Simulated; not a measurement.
Reactions of `[BH2][Al]([CH3])[NH2]`.

Gas-phase electronic energies from the program, PBE0-D4/def2-TZVP geometries. CCSD(T)/CBS adds triple-zeta CCSD(T) − MP2 to the extrapolated MP2 energy (def2 sets, frozen cores). This one scheme is used for every species. DFT in def2-TZVPP. Each species was taken in one conformer, which may not be the lowest.

```csv
reaction,r2SCAN-D4 (kJ/mol)
`[BH2][Al]([CH3])[NH2]` + `C=CCl` → `[BH2][Al]([NH2])[C](=C)Cl` + CH₄,-28
`[BH2][Al]([CH3])[NH2]` + `N=CF` → `[CH3][Al]([NH2])[C](=N)F` + BH₃,-48
`[BH2][Al]([CH3])[NH2]` + H₂S → `[CH3][Al]([NH2])[SH]` + BH₃,-148
`[BH2][Al]([CH3])[NH2]` + HCl → `[CH3][Al]([NH2])[Cl]` + BH₃,-206
```

(1) Give the CCSD(T)/CBS values in the same order. (Best estimate.)

Largest T1 diagnostic: 0.013, for `N=CF`.

## Answers

(1) Computed: -28, -47, -146, -203 kJ/mol.

Wall-clock times of runs on species here: PBE0-D4/def2-TZVP vibrational analysis (11 runs), 1.5 s to 3.5 min each. They ran on 2 to 4 threads of various Arm Neoverse and Intel Xeon processors (where recorded). Some shared hosts; development build.
